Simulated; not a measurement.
Reactions of C10H22S, SMILES `CCCCCCCCCCS`.

Computed with an electronic-structure code on PBE0-D4/def2-TZVP structures; ΔE is electronic, products minus reactants. CCSD(T)/CBS is the MP2 limit (def2-TZVPP, def2-QZVPP) plus CCSD(T) − MP2 in def2-TZVPP, frozen cores. This one scheme is used for every species. One conformer a species, not always the lowest.

Order these by ΔE at CCSD(T)/CBS, lowest first. (Best estimate.)
A. `CCCCCCCCCCS` + NH₃ → `NCS` + `CCCCCCCCC`
B. `CCCCCCCCCCS` + CH₃OH → `CCCOC` + `CCCCCCCS`
C. `CCCCCCCCCCS` + `CCCCC#N` → `CCCCCCCCCC#N` + `CCCCCS`
D. `CCCCCCCCCCS` + CH₃OH → `CCCCCCCCCCO` + CH₃SH
E. `CCCCCCCCCCS` + ethylene → `C=CCCCCCCCCCC` + H₂S

E (-0.18 eV), D (-0.06 eV), C (+0.16 eV), B (+0.28 eV), A (+0.54 eV).

Largest T1 diagnostic: 0.011, for `CCCCC#N`.

Wall-clock times of runs on species here: CCSD(T)/def2-TZVPP single point (15 runs), 0.3 s to 14 min each. They ran on 2 to 11 threads of various AMD EPYC, Arm Neoverse and Intel Xeon processors (where recorded), plus one NVIDIA H100 GPU for 8 of the runs. Some shared hosts and GPUs; development build.
